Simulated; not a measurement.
Two isomers of CH6BNO: A = `BNCO`, B = `NCBO`.

Isolated molecules relaxed with PBE0-D4/def2-TZVP; ΔE leaves out vibrations. CCSD(T)/CBS is the MP2 limit (def2-TZVPP, def2-QZVPP) plus CCSD(T) − MP2 in def2-TZVPP, frozen cores. This one scheme is used for every species. Functionals use def2-TZVPP. B3LYP here is the variant with VWN-RPA as its local correlation; programs differ in this. One conformer a species, not always the lowest.

A:

```xyz
10

B     0.4625   -1.0938    1.0290
N    -0.4116   -0.1796    0.4603
C    -0.0572    0.9105   -0.4085
O    -0.5906    0.7703   -1.6978
H     1.6335   -0.9842    0.8000
H     0.0260   -1.9618    1.7262
H    -1.4056   -0.2547    0.6226
H     1.0360    0.9754   -0.4181
H    -0.4636    1.8525   -0.0320
H    -0.2296   -0.0345   -2.0818
```

B:

```xyz
10

N     0.8320   -0.8705   -0.3050
C    -0.0643    0.2416   -0.6516
B    -0.7977    0.7548    0.6519
O    -0.6706    0.0034    1.7592
H     1.7469   -0.5228   -0.0474
H     0.9686   -1.5048   -1.0798
H    -0.8509   -0.1354   -1.3187
H     0.4211    1.0491   -1.2162
H    -1.4713    1.7455    0.6958
H    -0.1138   -0.7609    1.5117
```

Task: Which isomer does CCSD(T)/CBS put lower? Give the gap. (Best estimate.)

Result: the program gave: B, by 64.8 kJ/mol.

Task: Give E(B) − E(A) in kJ/mol with CCSD/def2-TZVPP, B3LYP-D4, PBE0-D4, r2SCAN-D4, ωB97M-V, HF/def2-TZVPP, B3LYP. (Estimate.)

Result: The calculation gave: CCSD/def2-TZVPP -62.1, B3LYP-D4 -60.0, PBE0-D4 -63.7, r2SCAN-D4 -64.8, ωB97M-V -64.8, HF/def2-TZVPP -52.4, B3LYP -59.3. None reverses the order clearly.

Largest T1 diagnostic: 0.012.

In def2-TZVPP, CCSD(T) changes the Hartree–Fock value by −10.1 kJ/mol (the triples alone add −0.5 kJ/mol) and MP2 changes it by −13.3 kJ/mol.

Wall-clock times of runs on species here (10 atoms): PBE0-D4/def2-TZVPP single point (2 runs), 2.5 to 2.9 s each; B97M-V/def2-TZVPP single point, 9.5 s; MP2/def2-QZVPP single point, 21 s; PBE0-D4/def2-TZVP vibrational analysis, 1.9 min. They ran on 2 threads of AMD EPYC 7R13 or Arm Neoverse V1. The hosts were shared with other jobs. The program was a development build.
